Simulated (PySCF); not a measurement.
A species of formula C7H16O has this rotational fingerprint, computed with PBE0/pcSseg-1 in PySCF (dipole) on a GFN2-xTB geometry, gas phase:

| Property | Result |
| --- | --- |
| Rotational constants | A = 2464, B = 1213, C = 888.1 MHz |
| Dipole components | \|μa\| = 0.55 D, \|μb\| = 0.04 D, \|μc\| = 1.11 D |
| Inertial defect | -52.57 u·Å² |
| κ | -0.59 |

Question: Which candidate fits, each taken in the one conformer that was computed?
A. `[CH3:1][CH2:2][C:3]([CH3:4])([CH3:5])[CH2:6][CH2:7][OH:8]` with C1–C2–C3–C4 -178°, C2–C3–C6–C7 -56°, C3–C6–C7–O8 178°, C6–C7–O8–H 57°
B. `[CH3:1][CH2:2][O:3][C:4]([CH3:5])([CH3:6])[CH2:7][CH3:8]` with C1–C2–O3–C4 -175°, C2–O3–C4–C5 -174°, O3–C4–C7–C8 52°
C. `[CH3:1][CH2:2][CH2:3][C@@H:4]([CH3:5])[O:6][CH2:7][CH3:8]` with C1–C2–C3–C4 179°, C2–C3–C4–C5 173°, C3–C4–O6–C7 150°, C4–O6–C7–C8 -82°
D. `[CH3:1][CH2:2][CH2:3][CH2:4][CH2:5][O:6][CH2:7][CH3:8]` with C1–C2–C3–C4 178°, C2–C3–C4–C5 -178°, C3–C4–C5–O6 66°, C4–C5–O6–C7 169°, C5–O6–C7–C8 70° (n-PeOEt)

Answer: C. It is CCC[C@@H](C)OCC, an asymmetric top, point group C1. The candidates at the same level (rigid rotor, commonest isotopes):

```csv
SMILES,A (MHz),B (MHz),C (MHz),μa (D),μb (D),μc (D),Δ (u·Å²),point group,rotor
CCC[C@@H](C)OCC,2464,1213,888.1,0.55,0.04,1.11,-52.57,C1,asymmetric top
CCOC(C)(C)CC,2433,1459,1198,0.20,0.14,1.13,-132.40,C1,asymmetric top
CCCCCOCC,4722,692.1,652.2,0.82,0.45,0.79,-62.44,C1,near-prolate asymmetric top
CCC(C)(C)CCO,2432,1322,1097,1.12,1.26,0.13,-129.52,C1,asymmetric top
```

`CCC(C)(C)CCO` has C 24 % too high; `CCCCCOCC` has A 92 % too high; `CCOC(C)(C)CC` has C 35 % too high. No structure here is proved a minimum.

Time and hardware: 4 timed runs behind this (PBE0/pcSseg-1 NMR shielding; inputs of 24 atoms) took 36 to 54 s of wall time each, on one thread of Intel Xeon Platinum 8488C (where recorded). Some hosts were shared, so the times are rough.
